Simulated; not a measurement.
Reaction (silylene formation by 1,1-elimination): `CC[SiH](Cl)OC` → `CCOC` + `[SiH]Cl`

Gas-phase electronic energies from the program, PBE0-D4/def2-TZVP geometries. CCSD(T)/CBS is the MP2 limit (def2-TZVPP, def2-QZVPP) plus CCSD(T) − MP2 in def2-TZVPP, frozen cores. This one scheme is used for every species. Each species was taken in one conformer, which may not be the lowest.

```csv
species,CCSD(T)/CBS(def2) energy (Eh)
`CC[SiH](Cl)OC`,-943.71063
`CCOC`,-194.12862
`[SiH]Cl`,-749.43948
```

Work out ΔE.

ΔE = (-194.12862) + (-749.43948) − (-943.71063) = 0.14253 Eh = +3.88 eV.

Largest T1 diagnostic among the species: 0.013.

From r2SCAN to r2SCAN0 (25 % exact exchange), in def2-TZVPP and without D4, ΔE moves by +0.06 eV. The D4 term adds +0.21 eV with B3LYP and +0.12 eV with PBE0; it sums over pairs of atoms, weighted by their polarisabilities, and B3LYP, whose exchange is more repulsive, gets the larger term.

B3LYP here is the variant with VWN-RPA as its local correlation; programs differ in this.

Wall times of runs on species here: PBE0-D4/def2-TZVP vibrational analysis (2 runs), 11 s to 5.2 min each. They ran on 2 threads (processor not recorded). Development build of the program.
